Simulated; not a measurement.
Values are calculated unless marked as measured or tabulated.
Cl3+, 14 electrons, occupied as [Ne] 3s2 3p2.

Code: a radial shooting solver on a logarithmic mesh with Libxc functionals. Model: non-relativistic Kohn-Sham, LDA (Slater exchange, Perdew-Wang correlation), spin-polarised, spherical densities, point nucleus; open shells are filled with parallel spins first.

Energy parts (eV):
part                      energy
total                 -12404.122
kinetic                12382.318
electron-nucleus      -28950.321
Hartree                 4855.316
exchange-correlation    -691.434

Orbitals (lengths in bohr, moments of r in powers of bohr; r(max) is where P^2 peaks):
\begin{tabular}{lrrrr}
orbital & occ. & eigenvalue (eV) & r(max) & <r^4> \\ \hline
1s up & 1 & -2777.734 & 0.06007 & 0.0003277 \\
1s down & 1 & -2777.227 & 0.06007 & 0.0003276 \\
2s up & 1 & -294.9395 & 0.3643 & 0.1017 \\
2s down & 1 & -294.3789 & 0.3644 & 0.1009 \\
2p up & 3 & -236.7506 & 0.3014 & 0.09082 \\
2p down & 3 & -236.0601 & 0.3016 & 0.08986 \\
3s up & 1 & -59.7593 & 1.229 & 7.750 \\
3s down & 1 & -56.9477 & 1.229 & 8.089 \\
3p up & 2 & -46.2988 & 1.303 & 11.25 \\
3p down & 0 & -43.6178 & 1.307 & 12.13 \\
3d up & 0 & -27.1318 & 1.441 & 25.69 \\
3d down & 0 & -24.8700 & 1.474 & 31.25 \\
4s up & 0 & -20.5434 & 3.038 & 198.2 \\
4s down & 0 & -19.8178 & 3.112 & 219.8 \\
4p up & 0 & -16.6803 & 3.388 & 316.4 \\
4p down & 0 & -16.1106 & 3.488 & 354.7 \\
4f up & 0 & -8.9911 & 3.954 & 963.2 \\
4f down & 0 & -8.7021 & 4.222 & 1159 \\
\end{tabular}

The highest occupied level is 3p up at -46.299 eV. Virial ratio -V/T = 2.00176. The electron density at the nucleus is 3208 e/bohr^3. The density falls to 0.001 e/bohr^3 at r = 3.04 bohr. Summed over all electrons, <r^2> = 11.50 bohr^2, which gives a Langevin (diamagnetic) susceptibility term of -9.11 x 10^-6 cm^3/mol. Spin moment in Bohr magnetons: 2.

Timing: the calculation behind this took 0.1 s of wall time on one thread (processor not recorded).
